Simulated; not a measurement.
The same hydrogen abstraction along the group B, Al, Ga.

Isolated molecules relaxed with PBE0-D4/def2-TZVP; ΔE leaves out vibrations. CCSD(T)/CBS adds triple-zeta CCSD(T) − MP2 to the extrapolated MP2 energy (def2 sets, frozen cores). This one scheme is used for every species. DFT in def2-TZVPP. No spin–orbit coupling; open shells (•) take unrestricted orbitals. For Ga outer-core shells are correlated without core-valence functions, which leaves a few kJ/mol of doubt a bond. Scalar relativity is left out up to krypton.

```
                                            reaction  B2PLYP (eV)  r2SCAN-D4 (eV)  revPBE-D4 (eV)  RPA@PBE/def2-TZVPP (eV)
             `BO` + `F[C](F)F`• → `B[O]`• + `FC(F)F`        -0.16           -0.28           -0.34                    -0.29
`[OH][AlH2]` + `F[C](F)F`• → `[O][AlH2]`• + `FC(F)F`         0.60            0.63            0.58                     0.44
`[OH][GaH2]` + `F[C](F)F`• → `[O][GaH2]`• + `FC(F)F`         0.41            0.42            0.39                     0.26
```

(1) Give the CCSD(T)/CBS values in the same order. (Best estimate.)

Largest T1 diagnostic: 0.040, for `B[O]`•, so its coupled-cluster energy is less sure.

## Answers

(1) The program gave: -0.15, 0.60, 0.41 eV.

Wall-clock times of runs on species here (4 to 5 atoms): revPBE-D4/def2-TZVPP single point (8 runs), 0.5 to 2.1 s each; PBE0-D4/def2-TZVP vibrational analysis (8 runs), 8.5 to 75 s each. They ran on 2 to 4 threads of Arm Neoverse V2 (where recorded). Some hosts were shared with other jobs. The program was a development build.
